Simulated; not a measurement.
Ionisation ladder of gadolinium, from Gd29+ to Gd61+ (ions without a valid solution omitted). Each ion is in the ground configuration listed by NIST, and IE = E(next ion) - E(this ion). Method: scalar-relativistic Kohn-Sham, SCAN, spin-polarised, spherical densities, finite nucleus; open shells are filled with parallel spins first (spin-orbit coupling, left out, can overturn this in heavy ions); meta-GGA in the generalised Kohn-Sham scheme; Fermi nuclear charge, rms radius 5.1569 fm; computed with a radial shooting solver on a logarithmic mesh with Libxc functionals.

species      configuration  IE, Delta-SCF (eV)  <r> HOMO (bohr)  IE, NIST (eV)    kind  error (eV)
Gd29+    [Ar] 3d10 4s2 4p5              1157.4            0.515           1142  theory       +15.4
Gd36+            [Ar] 3d10              2638.5            0.214           2621  theory       +17.5
Gd37+             [Ar] 3d9              2740.3            0.212           2720  theory       +20.3
Gd38+             [Ar] 3d8              2842.8            0.210           2827  theory       +15.8
Gd39+             [Ar] 3d7              2946.0            0.208           2941  theory        +5.0
Gd40+             [Ar] 3d6              3049.6            0.207           3050  theory        -0.4
Gd41+             [Ar] 3d5              3195.2            0.204           3160  theory       +35.2
Gd42+             [Ar] 3d4              3305.1            0.202           3312  theory        -6.9
Gd43+             [Ar] 3d3              3415.6            0.200           3424  theory        -8.4
Gd44+             [Ar] 3d2              3526.6            0.199           3546  theory       -19.4
Gd45+             [Ar] 3d1              3637.9            0.197           3660  theory       -22.1
Gd46+                 [Ar]              4041.0            0.221           3980  theory       +61.0
Gd47+         [Ne] 3s2 3p5              4138.5            0.220           4080  theory       +58.5
Gd51+         [Ne] 3s2 3p1              4568.4            0.215           4693  theory      -124.6
Gd54+                 [Ne]             11518.6           0.0806          11273  theory      +245.6
Gd55+         [He] 2s2 2p5             11787.8           0.0801          11552  theory      +235.8
Gd56+         [He] 2s2 2p4             12048.0           0.0796          11861  theory      +187.0
Gd57+         [He] 2s2 2p3             12438.6           0.0788          12147  theory      +291.6
Gd58+         [He] 2s2 2p2             12717.0           0.0783          13183  theory      -466.0
Gd59+         [He] 2s2 2p1             12986.3           0.0779          13521  theory      -534.7
Gd60+             [He] 2s2             13966.2           0.0889          13943  theory       +23.2
Gd61+             [He] 2s1             14244.5           0.0885        14224.6  theory       +20.0

Reference values: NIST Atomic Spectra Database (exp. = measured, semi-emp. = semi-empirical, theory = theoretical value adopted there). The ionisation energy per charge of the ion left behind rises most, in proportion, at Gd54+ ([Ne]), from 87.854 to 209.43 eV. Open shells are spherical and high-spin; term and fine-structure splittings are not resolved. Spin-orbit splitting is averaged out at the scalar-relativistic level.

Run times: 26 timed runs behind this needed 0.04 to 0.62 s of wall time each (median 0.1 s), on one thread (processor not recorded).
